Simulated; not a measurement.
Reactions of AlFH₃Sb (`[F][AlH][SbH2]`).

Isolated molecules relaxed with PBE0-D4/def2-TZVP; ΔE leaves out vibrations. CBS: MP2 limit from def2 TZ/QZ plus the TZ coupled-cluster correction, frozen cores. This one scheme is used for every species. Functionals use def2-TZVPP. Elements past krypton have def2 core potentials. For Ge, Sb outer-core shells are correlated without core-valence functions, which leaves a few kJ/mol of doubt a bond. Scalar relativity is left out up to krypton. Each species was taken in one conformer, which may not be the lowest. Close contacts that the SMILES don't draw, and that count in the energies: Al···F 1.96 Å in `FC[S][AlH][F]`.

```tsv
reaction	ωB97X-V (kJ/mol)	CCSD(T)/CBS(def2) (kJ/mol)
`[F][AlH][SbH2]` + `FCS` → `FC[S][AlH][F]` + `[SbH3]`	-68	-65
`[F][AlH][SbH2]` + `OBF` → `[OH][SbH2]` + `F[BH][AlH][F]`	260	268
`[F][AlH][SbH2]` + `C=C=N` → `C=C=[N][SbH2]` + `[F][AlH2]`	56	60
`[F][AlH][SbH2]` + `NC=O` → `O=C[NH][SbH2]` + `[F][AlH2]`	63	66
`[F][AlH][SbH2]` + `C[S][GeH3]` → `C[S][AlH][F]` + `[GeH3][SbH2]`	-52	-53
`[F][AlH][SbH2]` + `C=C([SiH3])OC=S` → `C=C([SiH3])[O][AlH][F]` + `S=[CH][SbH2]`	-65	-77
`[F][AlH][SbH2]` + H₂ → `[SbH3]` + `[F][AlH2]`	37	48
`[F][AlH][SbH2]` + `N[SiH](O)F` → `N[SiH](F)[O][SbH2]` + `[F][AlH2]`	48	55
`[F][AlH][SbH2]` + `CNC` → `C[N](C)[AlH][F]` + `[SbH3]`	-35	-30
`[F][AlH][SbH2]` + `N[CH]([SiH3])[GeH3]` → `N[CH]([SiH3])[SbH2]` + `[F][AlH][GeH3]`	47	47
```

Largest T1 diagnostic: 0.017, for `O=C[NH][SbH2]`.

Wall times of runs on species here (2 to 13 atoms): PBE0-D4/def2-TZVPP single point (26 runs), 0.05 to 4.9 s each; PBE0-D4/def2-TZVP vibrational analysis (22 runs), 0.15 s to 3.2 min each. They ran on 2 to 4 threads of various AMD EPYC, Arm Neoverse and Intel Xeon processors (where recorded). Some hosts were shared, so the times are rough. The program was a development build.
